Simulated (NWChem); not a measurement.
System: Al2H6; SMILES of its parts [AlH3].[AlH3]

The following NWChem deck was run.

```
start job
memory heap 200 mb stack 900 mb global 1100 mb
geometry units angstroms noautoz
  Al     1.315817     0.000000    -0.042832
  Al    -1.315817     0.000000    -0.042832
  H      0.000000     1.149117    -0.042797
  H      2.002490     0.000000     1.379456
  H      2.002463     0.000000    -1.465232
  H      0.000000    -1.149117    -0.042797
  H     -2.002490     0.000000     1.379456
  H     -2.002463     0.000000    -1.465232
end
basis spherical
  * library def2-svp
end
dft
  xc xwpbe 1.00 cpbe96 1.0 hfexch 1.00
  cam 0.1 cam_alpha 0.0 cam_beta 1.0
  iterations 150
  vectors input atomic output neutral.movecs
end
task dft energy
charge 1
dft
  odft
  mult 2
  vectors input atomic output cation.movecs
end
task dft energy
```

Excerpt of the output:

```
             Northwest Computational Chemistry Package (NWChem) 7.3.0
             --------------------------------------------------------

 D2H symmetry detected

                             Geometry "geometry" -> ""
                             -------------------------

 Output coordinates in angstroms (scale by  1.889725989 to convert to a.u.)

  No.       Tag          Charge          X              Y              Z
 ---- ---------------- ---------- -------------- -------------- --------------
    1 Al                  13.0000     0.00000000     1.31581700     0.00000000
    2 Al                  13.0000     0.00000000    -1.31581700     0.00000000
    3 H                    1.0000     0.00000000     0.00000000     1.14911700
    4 H                    1.0000     1.42234400     2.00247650     0.00000000
    5 H                    1.0000    -1.42234400     2.00247650     0.00000000
    6 H                    1.0000     0.00000000     0.00000000    -1.14911700
    7 H                    1.0000     1.42234400    -2.00247650     0.00000000
    8 H                    1.0000    -1.42234400    -2.00247650     0.00000000

 Effective nuclear repulsion energy (a.u.)      77.4220345745

      Symmetry information
      --------------------

 Group name             D2h
 Group number             26
 Group order               8
 No. of unique centers     3

  pbe96 is a nonlocal functional; adding pw91lda local functional.

                                 NWChem DFT Module
                                 -----------------

 Summary of "ao basis" -> "ao basis" (spherical)
 ------------------------------------------------------------------------------
       Tag                 Description            Shells   Functions and Types
 ---------------- ------------------------------  ------  ---------------------
 Al                         def2-svp                 8       18   4s3p1d
 H                          def2-svp                 3        5   2s1p

      Symmetry analysis of basis
      --------------------------

        ag         16
        au          2
        b1g         8
        b1u         8
        b2g         3
        b2u        14
        b3g         6
        b3u         9

            General Information
            -------------------
          SCF calculation type: DFT
          Wavefunction type:  closed shell.
          No. of atoms     :     8
          No. of electrons :    32
           Alpha electrons :    16
            Beta electrons :    16
          Charge           :     0
          Spin multiplicity:     1
          Use of symmetry is: on ; symmetry adaption is: on
          Maximum number of iterations: 150
          AO basis - number of functions:    66
                     number of shells:    34
          Convergence on energy requested:  1.00D-06
          Convergence on density requested:  1.00D-05
          Convergence on gradient requested:  5.00D-04

              XC Information
              --------------
                     Hartree-Fock (Exact) Exchange  1.000
                     LC-wPBE(h)Exchange Functional  1.000
            Perdew 1991 LDA Correlation Functional  1.000 local
           PerdewBurkeErnz. Correlation Functional  1.000 non-local

           Range-Separation Parameters
           ---------------------------
           Alpha           :  0.00
           Beta            :  1.00
           Gamma           :  0.10
           Short-Range HF  :     F

             Grid Information
             ----------------
          Grid used for XC integration:  medium
          Radial quadrature: Mura-Knowles
          Angular quadrature: Lebedev.
          Tag              B.-S. Rad. Rad. Pts. Rad. Cut. Ang. Pts.
          ---              ---------- --------- --------- ---------
          Al                  1.25       88          11.0       590
          H                   0.35       45          12.0       434
          Grid pruning is: on
          Number of quadrature shells:   178
          Spatial weights used:  Erf1

      Superposition of Atomic Density Guess
      -------------------------------------

 Sum of atomic energies:        -486.57850848

      Non-variational initial energy
      ------------------------------

 Total energy =    -487.021182
 1-e energy   =    -830.009954
 2-e energy   =     265.566738
 HOMO         =      -0.360153
 LUMO         =       0.012020

      Symmetry analysis of molecular orbitals - initial
      -------------------------------------------------

  Numbering of irreducible representations:

     1 ag          2 au          3 b1g         4 b1u         5 b2g
     6 b2u         7 b3g         8 b3u

  Orbital symmetries:

     1 b2u         2 ag          3 ag          4 b2u         5 ag
     6 b3u         7 b1g         8 b2u         9 b1u        10 b3g
    11 ag         12 b2u        13 b1u        14 ag         15 b3u
    16 b1g        17 b3g        18 b2u        19 ag         20 b3u
    21 b1u        22 b2u        23 ag         24 b2u        25 ag
    26 ag

   convergence    iter        energy       DeltaE   RMS-Dens  Diis-err
 ---------------- ----- ----------------- --------- --------- ---------
 d= 0,ls=0.0,diis     1   -487.9747323975 -5.65D+02  6.60D-03  1.20D-01
 d= 0,ls=0.0,diis     2   -487.9927711883 -1.80D-02  2.19D-03  6.24D-03
 d= 0,ls=0.0,diis     3   -487.9940983357 -1.33D-03  5.50D-04  8.68D-04
 d= 0,ls=0.0,diis     4   -487.9942937186 -1.95D-04  8.65D-05  6.96D-06
 d= 0,ls=0.0,diis     5   -487.9942957775 -2.06D-06  1.45D-05  6.68D-08
 d= 0,ls=0.0,diis     6   -487.9942958166 -3.91D-08  1.71D-06  2.41D-09

         Total DFT energy =     -487.994295816635
      One electron energy =     -831.195550827071
           Coulomb energy =      304.950656617237
    Exchange-Corr. energy =      -39.171436181279
 Nuclear repulsion energy =       77.422034574479

 Numeric. integr. density =       31.999982925607

                  Occupations of the irreducible representations
                  ----------------------------------------------

                     irrep           alpha         beta
                     --------     --------     --------
                     ag                5.0          5.0
                     au                0.0          0.0
                     b1g               2.0          2.0
                     b1u               2.0          2.0
                     b2g               0.0          0.0
                     b2u               4.0          4.0
                     b3g               1.0          1.0
                     b3u               2.0          2.0

                       DFT Final Molecular Orbital Analysis
                       ------------------------------------

 Vector   14  Occ=2.000000D+00  E=-3.484746D-01  Symmetry=ag
              MO Center=  2.0D-15,  3.9D-15,  8.7D-16, r^2= 5.4D+00
   Bfn.  Coefficient  Atom+Function         Bfn.  Coefficient  Atom+Function
  ----- ------------  ---------------      ----- ------------  ---------------
     9      0.195277  1 Al py                27     -0.195277  2 Al py
    42      0.189540  4 H  s                 47      0.189540  5 H  s
    57      0.189540  7 H  s                 62      0.189540  8 H  s
    37     -0.172684  3 H  s                 52     -0.172684  6 H  s
     3      0.139567  1 Al s                 21      0.139567  2 Al s

 Vector   15  Occ=2.000000D+00  E=-3.390375D-01  Symmetry=b3u
              MO Center= -2.8D-15,  7.4D-14, -4.1D-17, r^2= 5.8D+00
   Bfn.  Coefficient  Atom+Function         Bfn.  Coefficient  Atom+Function
  ----- ------------  ---------------      ----- ------------  ---------------
    42      0.222897  4 H  s                 47     -0.222897  5 H  s
    57      0.222897  7 H  s                 62     -0.222897  8 H  s
     8      0.198849  1 Al px                26      0.198849  2 Al px
    11      0.136633  1 Al px                29      0.136633  2 Al px
    43      0.124746  4 H  s                 48     -0.124746  5 H  s

 Vector   16  Occ=2.000000D+00  E=-3.240818D-01  Symmetry=b1g
              MO Center=  1.7D-15, -7.5D-14, -8.3D-17, r^2= 6.2D+00
   Bfn.  Coefficient  Atom+Function         Bfn.  Coefficient  Atom+Function
  ----- ------------  ---------------      ----- ------------  ---------------
    42      0.237585  4 H  s                 47     -0.237585  5 H  s
    57     -0.237585  7 H  s                 62      0.237585  8 H  s
     8      0.187803  1 Al px                26     -0.187803  2 Al px
    11      0.161959  1 Al px                29     -0.161959  2 Al px
    43      0.132521  4 H  s                 48     -0.132521  5 H  s

 Vector   17  Occ=0.000000D+00  E=-1.968104D-02  Symmetry=b3g
              MO Center= -5.1D-16, -4.0D-15, -4.3D-16, r^2= 5.9D+00
   Bfn.  Coefficient  Atom+Function         Bfn.  Coefficient  Atom+Function
  ----- ------------  ---------------      ----- ------------  ---------------
    13      0.651117  1 Al pz                31     -0.651117  2 Al pz
    10      0.289981  1 Al pz                28     -0.289981  2 Al pz
     7     -0.152334  1 Al pz                25      0.152334  2 Al pz

 Vector   18  Occ=0.000000D+00  E= 3.768645D-02  Symmetry=b2u
              MO Center=  4.5D-16, -5.4D-14,  8.1D-17, r^2= 5.1D+00
   Bfn.  Coefficient  Atom+Function         Bfn.  Coefficient  Atom+Function
  ----- ------------  ---------------      ----- ------------  ---------------
     4      1.260483  1 Al s                 22     -1.260483  2 Al s
    12     -0.666000  1 Al py                30     -0.666000  2 Al py
     3      0.657738  1 Al s                 21     -0.657738  2 Al s
    43     -0.440299  4 H  s                 48     -0.440299  5 H  s
    58      0.440299  7 H  s                 63      0.440299  8 H  s

 Vector   19  Occ=0.000000D+00  E= 4.066807D-02  Symmetry=ag
              MO Center=  5.5D-14, -2.9D-15,  3.0D-14, r^2= 7.4D+00
   Bfn.  Coefficient  Atom+Function         Bfn.  Coefficient  Atom+Function
  ----- ------------  ---------------      ----- ------------  ---------------
    12      0.835340  1 Al py                30     -0.835340  2 Al py
    38      0.701434  3 H  s                 53      0.701434  6 H  s
    43     -0.403876  4 H  s                 48     -0.403876  5 H  s
    58     -0.403876  7 H  s                 63     -0.403876  8 H  s
     4      0.268420  1 Al s                 22      0.268420  2 Al s

     Multipole analysis of the density
     ---------------------------------

     L   x y z        total         alpha         beta         nuclear
     -   - - -        -----         -----         ----         -------
     0   0 0 0     -0.000000    -16.000000    -16.000000     32.000000

     1   1 0 0      0.000000      0.000000      0.000000      0.000000
     1   0 1 0     -0.000000     -0.000000     -0.000000      0.000000
     1   0 0 1      0.000000      0.000000      0.000000      0.000000

     2   2 0 0    -26.626778    -27.762361    -27.762361     28.897945
     2   1 1 0     -0.000000     -0.000000     -0.000000      0.000000
     2   1 0 1      0.000000      0.000000      0.000000      0.000000
     2   0 2 0    -23.963718   -120.998207   -120.998207    218.032697
     2   0 1 1      0.000000      0.000000      0.000000      0.000000
     2   0 0 2    -20.919493    -15.175229    -15.175229      9.430966

                                 NWChem DFT Module
                                 -----------------

      Symmetry analysis of basis
      --------------------------

        ag         16
        au          2
        b1g         8
        b1u         8
        b2g         3
        b2u        14
        b3g         6
        b3u         9

            General Information
            -------------------
          SCF calculation type: DFT
          Wavefunction type:  spin polarized.
          No. of atoms     :     8
          No. of electrons :    31
           Alpha electrons :    16
            Beta electrons :    15
          Charge           :     1
          Spin multiplicity:     2
          Use of symmetry is: on ; symmetry adaption is: on
          Maximum number of iterations: 150
          This is a Direct SCF calculation.
          AO basis - number of functions:    66
                     number of shells:    34
          Convergence on energy requested:  1.00D-06
          Convergence on density requested:  1.00D-05
          Convergence on gradient requested:  5.00D-04

              XC Information
              --------------
                     Hartree-Fock (Exact) Exchange  1.000
                     LC-wPBE(h)Exchange Functional  1.000
            Perdew 1991 LDA Correlation Functional  1.000 local
           PerdewBurkeErnz. Correlation Functional  1.000 non-local

           Range-Separation Parameters
           ---------------------------
           Alpha           :  0.00
           Beta            :  1.00
           Gamma           :  0.10
           Short-Range HF  :     F

             Grid Information
             ----------------
          Grid used for XC integration:  medium
          Radial quadrature: Mura-Knowles
          Angular quadrature: Lebedev.
          Tag              B.-S. Rad. Rad. Pts. Rad. Cut. Ang. Pts.
          ---              ---------- --------- --------- ---------
          Al                  1.25       88          11.0       590
          H                   0.35       45          12.0       434
          Grid pruning is: on
          Number of quadrature shells:   178
          Spatial weights used:  Erf1

      Superposition of Atomic Density Guess
      -------------------------------------

 Sum of atomic energies:        -486.57850848

 Renormalizing density from      32.00 to     31

      Non-variational initial energy
      ------------------------------

 Total energy =    -477.421949
 1-e energy   =    -804.072143
 2-e energy   =     249.228159
 HOMO         =      -0.599207
 LUMO         =      -0.239476

   Symmetry analysis of molecular orbitals - initial alpha
   -------------------------------------------------------

  Numbering of irreducible representations:

     1 ag          2 au          3 b1g         4 b1u         5 b2g
     6 b2u         7 b3g         8 b3u

  Orbital symmetries:

     1 b2u         2 ag          3 ag          4 b2u         5 ag
     6 b3u         7 b1g         8 b2u         9 b1u        10 b3g
    11 ag         12 b2u        13 b1u        14 ag         15 b3u
    16 b1g        17 b3g        18 b2u        19 b3u        20 ag
    21 b1u        22 b2u        23 ag         24 ag         25 b2u
    26 ag

   Symmetry analysis of molecular orbitals - initial beta
   ------------------------------------------------------

  Numbering of irreducible representations:

     1 ag          2 au          3 b1g         4 b1u         5 b2g
     6 b2u         7 b3g         8 b3u

  Orbital symmetries:

     1 b2u         2 ag          3 ag          4 b2u         5 ag
     6 b3u         7 b1g         8 b2u         9 b1u        10 b3g
    11 ag         12 b2u        13 b1u        14 ag         15 b3u
    16 b1g        17 b3g        18 b2u        19 b3u        20 ag
    21 b1u        22 b2u        23 ag         24 ag         25 b2u
    26 ag

[...]
```

Level: LC-wPBE (HJS exchange hole, range parameter 0.1 per bohr)/def2-SVP, vertical spin-unrestricted ions. The geometry was optimised at B3LYP/6-31G* (spherical d).
